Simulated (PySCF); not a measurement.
# Correlation energy of Po²⁺ (polonium, charge +2)

[Xe] 4f14 5d10 6s2 6p2, high-spin 3P determinant. Computed with PySCF 2.14 in aug-cc-pVTZ-DK3, with the spin-free X2C one-electron Hamiltonian (Gaussian nucleus). Frozen: [Xe] 4f14 5d10; 4 electrons correlated.

```json
{"level": "CCSD", "correlation energy (mhartree)": "-48.30"}
{"level": "(T)", "correlation energy (mhartree)": "-0.80"}
{"level": "CCSD(T)", "correlation energy (mhartree)": "-49.10"}
```

Diagnostics: T1 = 0.0049, D1 = 0.0121, largest double amplitude 0.070.

Spin-orbit coupling is strong in this species (close to jj coupling), so the high-spin LS determinant is a model state, not a physical level.

Cost of the coupled-cluster step: roughly 2.6 core-seconds, for 4 correlated electrons.

Spin-orbit coupling is strong in this species, so the high-spin LS determinant is a model state.
